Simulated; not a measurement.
CH5B2FO. The species carries charge 0 and has multiplicity 1. The bonds changed during the relaxation, so this is another structure than the one it started from. Geometry: relaxed with PBE0-D4/def2-TZVP. It is one conformer, not always the lowest.

```xyz
10

B     0.227    0.124    1.035
C     0.466    0.130   -0.501
B    -1.014   -0.233   -0.545
O     1.405    0.230   -1.364
F     0.776   -0.836    1.831
H     0.027    1.228    1.480
H    -1.144   -0.253    0.786
H    -1.185   -1.352   -0.958
H    -1.825    0.606   -0.829
H     2.267    0.356   -0.935
```

Q: What is the dipole moment at ωB97M-V/def2-TZVPP? (Estimate.)

A: Computed: 3.28 D, with components (2.65, 1.22, -1.49) D in this frame, pointing from negative to positive charge.

Q: And with PBE, r2SCAN, B3LYP? (An estimate is asked.)

A: the program gave: PBE 3.07 D, r2SCAN 3.12 D, B3LYP 3.17 D.

Q: Give the Mulliken charges with ωB97M-V, B3LYP, PBE in def2-TZVPP. (Best estimate.)

A: The calculation gave: 
```json
{"atom": "B1", "ωB97M-V": "0.00", "B3LYP": "0.11", "PBE": "0.07"}
{"atom": "C2", "ωB97M-V": "0.29", "B3LYP": "0.27", "PBE": "0.21"}
{"atom": "B3", "ωB97M-V": "-0.39", "B3LYP": "-0.24", "PBE": "-0.21"}
{"atom": "O4", "ωB97M-V": "-0.15", "B3LYP": "-0.16", "PBE": "-0.12"}
{"atom": "F5", "ωB97M-V": "-0.30", "B3LYP": "-0.31", "PBE": "-0.27"}
{"atom": "H6", "ωB97M-V": "0.07", "B3LYP": "0.01", "PBE": "0.00"}
{"atom": "H7", "ωB97M-V": "0.05", "B3LYP": "-0.02", "PBE": "0.01"}
{"atom": "H8", "ωB97M-V": "0.10", "B3LYP": "0.04", "PBE": "0.03"}
{"atom": "H9", "ωB97M-V": "0.10", "B3LYP": "0.04", "PBE": "0.03"}
{"atom": "H10", "ωB97M-V": "0.24", "B3LYP": "0.24", "PBE": "0.25"}
```

B3LYP here is the variant with VWN-RPA as its local correlation; programs differ in this.

Wall times of runs on this molecule (10 atoms): PBE0-D4/def2-TZVPP single point, 2.8 s; B97M-V/def2-TZVPP single point, 10 s; wB97M-V/def2-TZVPP single point, 13 s; PBE0-D4/def2-TZVP relaxation, 26 s; PBE0-D4/def2-TZVP vibrational analysis, 2.3 min. They ran on 2 threads of Arm Neoverse V2. The hosts were shared with other jobs. The program was a development build.
